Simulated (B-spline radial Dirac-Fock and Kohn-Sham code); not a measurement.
**Energy-loss ionisation edge N7 of Bh**

System: the Bh atom, configuration [Rn] 5f14 6d5 7s2 (predicted ground configuration). Level of theory: the first Born approximation with generalised oscillator strengths from a Dirac-Hartree-Slater potential (longitudinal and transverse terms; continuum final states only, so no white lines or fine structure); a B-spline atomic structure program. The edge is taken at 807.5 eV (orbital energy of the model).

Input of the calculation (task.json; shells as n, l, electrons):

```json
{"items": [{
  "Z": 107,
  "q": 0,
  "cfg": [[1, 0, 2], [2, 0, 2], [2, 1, 6], [3, 0, 2], [3, 1, 6], [3, 2, 10], [4, 0, 2], [4, 1, 6], [4, 2, 10], [4, 3, 14], [5, 0, 2], [5, 1, 6], [5, 2, 10], [5, 3, 14], [6, 0, 2], [6, 1, 6], [6, 2, 5], [7, 0, 2]],
  "A": 270,
  "rrms": 5.9733,
  "do": "eels",
  "beams": [[60, 5], [60, 20], [60, 50], [80, 5], [80, 50], [80, 100], [100, 5], [100, 20], [120, 5], [120, 100], [200, 5], [200, 10], [300, 5], [300, 20]]
}]}
```

Run with: `python xray2_run.py task.json out`

Edge shape dσ/dE in barn per eV:

| E − edge (eV) | 80 kV, 100 mrad | 120 kV, 5 mrad | 120 kV, 100 mrad |
| --- | --- | --- | --- |
| 1 | 1.55 | 0.279 | 1.27 |
| 3 | 1.73 | 0.298 | 1.41 |
| 6 | 2.06 | 0.316 | 1.67 |
| 10 | 2.71 | 0.333 | 2.19 |
| 15 | 3.66 | 0.350 | 2.94 |
| 20 | 4.35 | 0.364 | 3.48 |
| 30 | 5.14 | 0.425 | 4.11 |
| 40 | 6.43 | 0.633 | 5.15 |
| 50 | 9.18 | 1.13 | 7.36 |
| 65 | 18.6 | 2.85 | 14.9 |
| 80 | 36.0 | 5.99 | 29.0 |
| 100 | 61.8 | 10.4 | 49.7 |
| 125 | 78.3 | 12.9 | 63.0 |
| 150 | 78.7 | 12.5 | 63.3 |
| 200 | 69.2 | 10.2 | 55.7 |
| 250 | 59.4 | 8.19 | 47.9 |
| 300 | 51.6 | 6.63 | 41.7 |

For the first setting the maximum lies 150 eV above the edge, a delayed edge: the centrifugal barrier keeps slow electrons of high angular momentum away from the core. The intensity 300 eV above the edge is 66 % of the maximum.
